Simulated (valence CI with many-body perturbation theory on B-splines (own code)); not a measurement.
The numbers below are computed, except where a source is named.
From CI to CI+MBPT in Cf XCI

Level of theory: relativistic CI+MBPT: six valence electrons over a frozen Dirac-Fock core [He], radial functions for each j: 9 s, 9 p, 8 d, 6 f, 3 g, 1 h, with the one-electron correlation potential Σ1 (screened to all orders), the two-electron term Σ2, the three-electron term Σ3, Breit, model QED; selected single and double excitations, second order for the rest, scaled by the run's own slope (own B-spline code, finite nucleus).

The last digits are not significant, and no measured levels were compared; by estimate large intervals hold to a few tenths of a per cent, small ones and those within an open d or f shell to about a per cent. Among the levels kept, up to 1800 cm⁻¹ of a level comes from second order outside the variational space, and about a tenth of that is noise between levels of different J, which matters for small intervals.

Each rung adds one term. CI alone is the Dirac-Coulomb CI over the frozen core; QED comes last and gives the full result, which names the levels. Energies are above (2s^2 2p1/2^2 2p3/2^2) J=2 on the same rung, in eV.

Levels are named by their leading jj configuration (3d3/2^4 stands for four electrons in 3d with j = 3/2), which in mixed levels can hold well under half, so a name can repeat and another be missing.

| Level | CI alone | + Σ1 | + Σ2 | + Σ3 | + Breit | Full |
| --- | --- | --- | --- | --- | --- | --- |
| (2s^2 2p1/2^2 2p3/2^2) J=0 | 73 | 73 | 74 | 74 | 95 | 95 |
| (2s^2 2p1/2 2p3/2^3) J=1 | 5473 | 5474 | 5474 | 5474 | 5418 | 5420 |
| (2s^2 2p1/2 2p3/2^3) J=2 | 5508 | 5508 | 5509 | 5508 | 5433 | 5435 |
| (2s 2p1/2^2 2p3/2^3) J=2 | 6134 | 6133 | 6133 | 6132 | 6113 | 6065 |
| (2s 2p1/2^2 2p3/2^3) J=1 | 6254 | 6254 | 6253 | 6253 | 6243 | 6195 |
| (2s^2 2p3/2^4) J=0 | 11029 | 11030 | 11031 | 11031 | 10917 | 10920 |
| (2s 2p1/2 2p3/2^4) J=0 | 11629 | 11630 | 11630 | 11629 | 11559 | 11512 |
| (2s 2p1/2 2p3/2^4) J=1 | 11688 | 11689 | 11688 | 11688 | 11602 | 11556 |
| (2p1/2^2 2p3/2^4) J=0 | 12437 | 12436 | 12436 | 12435 | 12411 | 12315 |
| (2s^2 2p1/2^2 2p3/2 3s) J=2 | 14963 | 14963 | 14963 | 14963 | 14943 | 14950 |
| (2s^2 2p1/2^2 2p3/2 3s) J=1 | 14975 | 14975 | 14975 | 14975 | 14956 | 14963 |
| (2s^2 2p1/2^2 2p3/2 3p1/2) J=2 | 15160 | 15160 | 15161 | 15160 | 15153 | 15145 |
| (2s^2 2p1/2^2 2p3/2 3p1/2) J=1 | 15155 | 15155 | 15155 | 15155 | 15154 | 15146 |
| (2s^2 2p1/2^2 2p3/2 3p3/2) J=3 | 16743 | 16743 | 16743 | 16743 | 16716 | 16709 |
| (2s^2 2p1/2^2 2p3/2 3p3/2) J=1 | 16743 | 16743 | 16743 | 16743 | 16718 | 16711 |
| (2s^2 2p1/2^2 2p3/2 3p3/2) J=2 | 16784 | 16785 | 16785 | 16784 | 16761 | 16754 |
| (2s^2 2p1/2^2 2p3/2 3p3/2) J=0 | 16816 | 16817 | 16817 | 16817 | 16801 | 16795 |
| (2s^2 2p1/2^2 2p3/2 3d3/2) J=2 | 16913 | 16913 | 16913 | 16913 | 16890 | 16881 |
| (2s^2 2p1/2^2 2p3/2 3d3/2) J=3 | 16928 | 16929 | 16929 | 16928 | 16900 | 16890 |

(1) How does the ionisation energy move along the ladder, and which term matters most?

Results:

(1) CI alone 30038, + Σ1 30038, + Σ2 30039, + Σ3 30038, + Breit 30003, + QED 29993 eV. The largest step is Breit, -35 eV. NIST lists 30000 ± 300 eV (theoretical).

Timing: the run behind this took 3.9 min of wall time on one thread of Intel Xeon at 2.3 GHz. The host was shared with other jobs, which can slow a run.
